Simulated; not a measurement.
Po V, 80 electrons, occupied as [Hg].

All-electron calculation, Dirac Kohn-Sham, PBEsol, spin-unpolarised, spherical densities, finite nucleus; Fermi nuclear charge, rms radius 5.5628 fm. Program: a radial shooting solver on a logarithmic mesh with Libxc functionals.

Energy parts (hartree):
part                       energy
total                 -22231.3154
kinetic                26083.3297
electron-nucleus      -56317.3444
Hartree                 8402.5919
exchange-correlation    -399.8926

Orbitals (lengths in bohr, moments of r in powers of bohr; r(90%) holds 90 % of the orbital's charge):
orbital,occ.,eigenvalue (hartree),r(90%)
1s1/2,2,-3419.349,0.0285
2s1/2,2,-617.8722,0.102
2p1/2,2,-594.3436,0.0887
2p3/2,4,-504.1304,0.101
3s1/2,2,-151.0759,0.248
3p1/2,2,-140.3504,0.240
3p3/2,4,-120.0845,0.263
3d3/2,4,-102.4299,0.237
3d5/2,6,-98.14831,0.243
4s1/2,2,-36.27310,0.531
4p1/2,2,-31.57514,0.538
4p3/2,4,-26.54340,0.587
4d3/2,4,-18.88119,0.607
4d5/2,6,-17.94196,0.623
4f5/2,6,-7.97287,0.672
5s1/2,2,-7.79099,1.15
4f7/2,8,-7.75305,0.682
5p1/2,2,-6.13190,1.23
5p3/2,4,-5.12923,1.36
5d3/2,4,-2.77716,1.69
5d5/2,6,-2.64728,1.74
6s1/2,2,-1.98002,2.67

The highest occupied level is 6s1/2 at -53.879 eV. The density falls to 0.001 e/bohr^3 at r = 3.27 bohr. The electron density at the nucleus is 3.212e+06 e/bohr^3. Summed over all electrons, <r^2> = 37.39 bohr^2, which gives a Langevin (diamagnetic) susceptibility term of -29.6 x 10^-6 cm^3/mol. For comparison, the ionisation energy in NIST's Atomic Spectra Database is 57 eV (theoretical). In exact Kohn-Sham theory the highest level is minus the ionisation energy, but local and semilocal functionals leave it too shallow, through self-interaction and a potential that decays too fast; potentials with the right tail come closer.

Cost: the run behind this took 0.17 s of wall time on one thread (processor not recorded).
